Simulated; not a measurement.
Consider the redistribution: `C[O][Ga]([Br])[O][SiH3]` + `CO[Si](O)(O)O` → `C[O][Ga]([OH])[Br]` + `CO[Si](O)(O)O[SiH3]`.

Gas-phase electronic energies from the program, PBE0-D4/def2-TZVP geometries. CCSD(T)/CBS adds triple-zeta CCSD(T) − MP2 to the extrapolated MP2 energy (def2 sets, frozen cores). DFT in def2-TZVPP. B3LYP here is the variant with VWN-RPA as its local correlation; programs differ in this. For Br, Ga outer-core shells are correlated without core-valence functions, which leaves a few kJ/mol of doubt a bond. Scalar relativity is left out up to krypton. One conformer a species, not always the lowest.

Is it downhill or uphill in electronic energy at CCSD(T)/CBS, and by how much? (An estimate is asked.)

Computed: Downhill: ΔE = -13.3 kJ/mol.

What do these levels give: r2SCAN-D4, B3LYP-D4, PBE0, HF/def2-TZVPP, CCSD/def2-TZVPP, MP2/def2-QZVPP? (Estimate.)

The calculation gave: r2SCAN-D4 -13.8, B3LYP-D4 -15.3, PBE0 -13.0, HF/def2-TZVPP -13.2, CCSD/def2-TZVPP -12.4, MP2/def2-QZVPP -12.6 kJ/mol.

Largest T1 diagnostic among the species: 0.012.

Wall-clock times of runs on species here: PBE0-D4/def2-TZVP vibrational analysis (2 runs), 3.2 to 9.2 min each. They ran on 2 to 4 threads of Arm Neoverse V2 (where recorded), plus one NVIDIA H100 GPU for one of the runs. Some shared hosts and GPUs; development build.
